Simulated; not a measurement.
Reactions of C$_{3}$H$_{10}$BN (`CCCBN`).

Isolated molecules relaxed with PBE0-D4/def2-TZVP; ΔE leaves out vibrations. CCSD(T)/CBS is the MP2 limit (def2-TZVPP, def2-QZVPP) plus CCSD(T) − MP2 in def2-TZVPP, frozen cores. This one scheme is used for every species, atoms too. DFT in def2-TZVPP. B3LYP here is the variant with VWN-RPA as its local correlation; programs differ in this. No spin–orbit coupling; open shells (•) take unrestricted orbitals. Spin–orbit coupling would lower the free atoms: a little for B, C. For Br, Se outer-core shells are correlated without core-valence functions, so the limit isn't a true one: a few kJ/mol of doubt a bond, and 10 to 20 or more in all where bonds break to atoms. Scalar relativity is left out up to krypton. One conformer a species, not always the lowest.

```csv
reaction,B2PLYP (kJ/mol),ωB97M-V (kJ/mol),B3LYP-D4 (kJ/mol),CCSD(T)/CBS(def2) (kJ/mol)
`CCCBN` + NH₃ → `NBN` + `CCC`,-105,-100,-103,-96
`CCCBN` → B• + 3 C• + 10 H• + N•,5788,5855,5854,5819
`CCCBN` → `CCBNC`,23,25,22,26
`CCCBN` + `[SiH3][SeH]` → `NB[Se][SiH3]` + `CCC`,-70,-66,-70,-71
`CCCBN` + `N=CO` → `NB/N=C/O` + `CCC`,-84,-78,-82,-75
`CCCBN` + `COC(=O)O` → `CCCOC(=O)OC` + `BN`,58,61,57,62
`CCCBN` + `OC1C=C1` → `NBC1C=C1` + `CCCO`,8,11,10,8
`CCCBN` → `CBC(C)N`,166,162,163,163
`CCCBN` + HBr → `NBCBr` + `CC`,-14,-9,-14,-9
`CCCBN` → `CCBCN`,177,174,174,176
```

Largest T1 diagnostic: 0.015, for `NB/N=C/O`.

Wall times of runs on species here (2 to 18 atoms): PBE0-D4/def2-TZVPP single point (20 runs), 0.46 to 3.8 s each on 2 to 4 threads, plus one NVIDIA H100 GPU for one of the runs; PBE0-D4/def2-TZVP vibrational analysis (14 runs), 3.5 s to 3.5 min each on 2 to 4 threads. They ran on various AMD EPYC, Arm Neoverse and Intel Xeon processors (where recorded). Some hosts and some GPUs were shared, so the times are rough. The program was a development build.
